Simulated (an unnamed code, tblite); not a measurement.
Complexes of Hf with 0 d electrons: gap (eV) at several levels, gas phase, relaxed structures; the unnamed code, xTB through tblite. Core potentials for Hf in the def2 sets, no spin–orbit coupling. Names give formal oxidation states. The structures are stationary points that may keep the symmetry of their start.

```tsv
species	state	geometry	GFN1-xTB	GFN2-xTB	PBE-D4/def2-TZVP	r2SCAN-D4/def2-TZVP	PBE0-D4/def2-SVP	PBE0-D4/def2-TZVP
Hf(C5H4NMe2)Cl3 (C7H10Cl3HfN)	singlet	PBE-D4/def2-SVP	1.48	1.25	2.88	3.17	4.72	4.69
HfCp2(OH)2 (C10H12HfO2)	singlet	PBE-D4/def2-SVP	2.75	2.98	4.44	4.82	6.44	6.37
HfCp2(CN)2 (C12H10HfN2)	singlet	PBE-D4/def2-SVP	2.13	2.15	3.17	3.47	5.05	5.00
Hf(C5H4Me)2(CCH)2 (C16H16Hf)	singlet	PBE-D4/def2-SVP	2.33	2.55	3.06	3.37	4.89	4.85
HfCp*F3 (C10H15F3Hf)	singlet	r2SCAN-D4/def2-SVP	2.39	2.64	4.60	4.95	6.57	6.54
Hf(OH)4 (HfO4H4)	singlet	PBE0-D4/def2-SVP	5.19	5.00	6.15	7.17	8.58	8.55
cis-HfF2(guanMe)2 (C10H24F2HfN6)	singlet	r2SCAN-D4/def2-SVP	2.13	3.31	3.89	4.33	6.04	6.03
HfCp2Br2 (C10H10Br2Hf)	singlet	PBE-D4/def2-SVP	2.15	2.37	3.23	3.58	5.06	5.06
Hf(C5H4Me)Me3 (C9H16Hf)	singlet	r2SCAN-D4/def2-SVP	2.53	2.26	4.25	4.70	6.31	6.32
(Cl)2Hf(OSiH2)2O (HfSi2Cl2O3H4)	singlet	B3LYP-D4/def2-SVP	2.70	3.46	5.49	6.04	7.72	7.72
```

Over the 10 species that have every level, the mean is 2.58 at GFN1-xTB, 2.80 at GFN2-xTB, 4.12 at PBE-D4/def2-TZVP, 4.56 at r2SCAN-D4/def2-TZVP, 6.14 at PBE0-D4/def2-SVP, 6.11 at PBE0-D4/def2-TZVP. Orbital gaps grow with the share of exact exchange and aren't one observable across functionals.

The unnamed code was a development build.
